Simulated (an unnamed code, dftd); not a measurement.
Species: CH3Si, charge 0, doublet. CH3Si (SMILES C=[SiH], doublet).
B3LYP-D3(BJ)/def2-TZVP minimum from the unnamed code:
```
C
H 1 1.0812
H 1 1.0862 2 115.98
Si 1 1.7070 2 123.86 3 180.00
H 4 1.4946 1 121.17 2 -180.00
```
Charge 0, spin multiplicity 2.

Property: enthalpy of formation at 298 K (by atomisation, with harmonic B3LYP-D3(BJ) thermal terms and the atoms' measured values of the G2/97 table; no spin-orbit terms), in kJ/mol. Radicals and triplets start from unrestricted determinants; spin-orbit coupling is neglected. Cores are frozen in correlated methods. Rows without X2C or -DK are non-relativistic. CBS(X,Y): correlation extrapolated as X^-3, Hartree-Fock from the larger set. A bracket is a step between two methods taken in the basis named. The functionals are non-relativistic, so their misses hold any scalar relativity. Double hybrids freeze cores in their MP2 part. '+ core + X2C': CCSD(T) terms for core correlation (cc-pwCVTZ, 1s frozen past Ne) and scalar relativity (cc-pVTZ-DK). For partners of very few electrons the exact lower level stands in for a higher one. The UHF reference of CH3Si (C=[SiH], doublet) is spin-contaminated (<S^2> up to 0.44 over the pure value in the sets run).

```
level                                                                                        program  enthalpy of formation at 298 K (kJ/mol)  difference against the last row
------------------------------------------------------------------------------------  --------------  ---------------------------------------  -------------------------------
r2SCAN-D4/def2-TZVPD                                                                 unnamed + dftd4                                    333.8                            -11.9
B3LYP-D4/def2-TZVPD                                                                  unnamed + dftd4                                    344.7                             -1.0
CAM-B3LYP-D3(BJ)/def2-TZVPD                                                          unnamed + dftd3                                    348.9                              3.2
CAM-B3LYP/def2-TZVPD                                                                         unnamed                                    354.4                              8.7
B2PLYP/def2-TZVPD                                                                            unnamed                                    371.7                             26.0
B2GP-PLYP/def2-TZVPD                                                                         unnamed                                    381.2                             35.5
CCSD/cc-pV(Q+d)Z                                                                             unnamed                                    394.1                             48.4
CCSDT(Q)/cc-pV(T+d)Z                                                                         unnamed                                    389.7                             44.0
CCSD(T)/CBS(cc-pV(T+d)Z,cc-pV(Q+d)Z) + [CCSDT(Q) - CCSD(T)]/cc-pV(D+d)Z + core + X2C         unnamed                                    345.1                             -0.6
CCSD(T)/CBS(cc-pV(T+d)Z,cc-pV(Q+d)Z) + [CCSDT(Q) - CCSD(T)]/cc-pV(T+d)Z + core + X2C         unnamed                                    345.7                              0.0
```
